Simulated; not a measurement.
A set of 12 reactions (silylene extrusion), with CCSD(T)/CBS values in kJ/mol:

| reaction | ΔE |
| --- | --- |
| `[SiH3]O[SiH](Br)O[SiH3]` → HBr + `[SiH3]O[Si]O[SiH3]` | 259.2 |
| `O[SiH2][SiH]([SiH3])Cl` → `O[SiH2][SiH3]` + `[SiH]Cl` | 202.2 |
| `C[SiH2]OC(F)(F)F` → `OC(F)(F)F` + `C[SiH]` | 330.5 |
| `N[Si](O)(Cl)Cl` → Cl₂ + `N[Si]O` | 528.7 |
| `CO[SiH2]N[SiH2]O` → `CO[SiH2]N` + `O[SiH]` | 259.3 |
| `[BH2][AlH][CH2][SiH3]` → `[BH2][AlH][CH3]` + `[SiH2]` | 247.8 |
| `O[Si](F)(Br)Br` → `FBr` + `O[Si]Br` | 617.9 |
| `C=C[SiH2]I` → `C=CI` + `[SiH2]` | 369.4 |
| `O[SiH](Cl)C1=CN1` → `OC1=CN1` + `[SiH]Cl` | 398.7 |
| `N[Si](O)([SiH3])[SiH3]` → `N[Si]O` + `[SiH3][SiH3]` | 114.5 |
| `C[SiH2][GeH3]` → `[CH3][GeH3]` + `[SiH2]` | 263.4 |
| `[SiH3]O[SiH](Br)O[SiH3]` → `O[SiH3]` + `[SiH3]O[Si]Br` | 273.9 |

Calculated with an electronic-structure code (gas phase, PBE0-D4/def2-TZVP geometries, no zero-point term in ΔE). CBS: MP2 limit from def2 TZ/QZ plus the TZ coupled-cluster correction, frozen cores. Small cases extrapolate CCSD(T) itself. Functionals use def2-TZVPP. B3LYP here is the variant with VWN-RPA as its local correlation; programs differ in this. def2 core potentials past Kr. For Br, Ge, I outer-core shells are correlated without core-valence functions, which leaves a few kJ/mol of doubt a bond. Scalar relativity is left out up to krypton. One conformer a species, not always the lowest.

(1) Give the mean, mean absolute and largest difference (level minus CCSD(T)/CBS, kJ/mol) for: B3LYP-D4, ωB97X-V, ωB97M-V, PBE, r2SCAN, PBE0, B3LYP, MP2/def2-TZVPP, SCS-MP2/def2-TZVPP, CCSD(T)/def2-TZVPP, MP2/def2-QZVPP, SCS-MP2/def2-QZVPP, MP2/CBS(def2), CCSD/CBS(def2). (Best estimate.)

The largest T1 diagnostic in the set is 0.016, for `O[SiH]` (customary mark 0.02).

CCSD(T)/CBS is a level of theory with its own doubt, and the functionals carry their triple-zeta basis error, so these figures describe this set and don't rank the functionals.

Results:

(1) Computed: 
```tsv
level	mean	mean absolute	largest
B3LYP-D4	-12.6	12.6	-36.7
ωB97X-V	4.7	7.3	10.7
ωB97M-V	-10.8	10.8	-23.2
PBE	-24.9	25.9	-61.0
r2SCAN	9.9	10.1	23.4
PBE0	-5.7	10.9	-24.2
B3LYP	-30.1	30.1	-54.3
MP2/def2-TZVPP	12.3	12.3	23.7
SCS-MP2/def2-TZVPP	-0.8	3.4	-7.4
CCSD(T)/def2-TZVPP	-8.5	8.5	-12.7
MP2/def2-QZVPP	16.9	16.9	29.6
SCS-MP2/def2-QZVPP	4.1	5.1	11.2
MP2/CBS(def2)	20.2	20.2	35.2
CCSD/CBS(def2)	-1.2	2.9	-5.0
```

Wall times of runs on species here (2 to 15 atoms): PBE0-D4/def2-TZVPP single point (31 runs), 0.25 to 9.6 s each on 2 to 4 threads, plus one NVIDIA H100 GPU for 4 of the runs; wB97X-V/def2-TZVPP single point (31 runs), 0.7 to 21 s each on 2 to 4 threads, plus one NVIDIA H100 GPU for 4 of the runs; CCSD(T)/def2-TZVPP single point (31 runs), 0.35 s to 9.5 min each on 2 to 4 threads, plus one NVIDIA H100 GPU for 7 of the runs; PBE0-D4/def2-TZVP vibrational analysis (23 runs), 0.9 s to 3.5 min each on 2 to 4 threads. They ran on various AMD EPYC, Arm Neoverse and Intel Xeon processors (where recorded). Some hosts and some GPUs were shared, so the times are rough. The program was a development build.
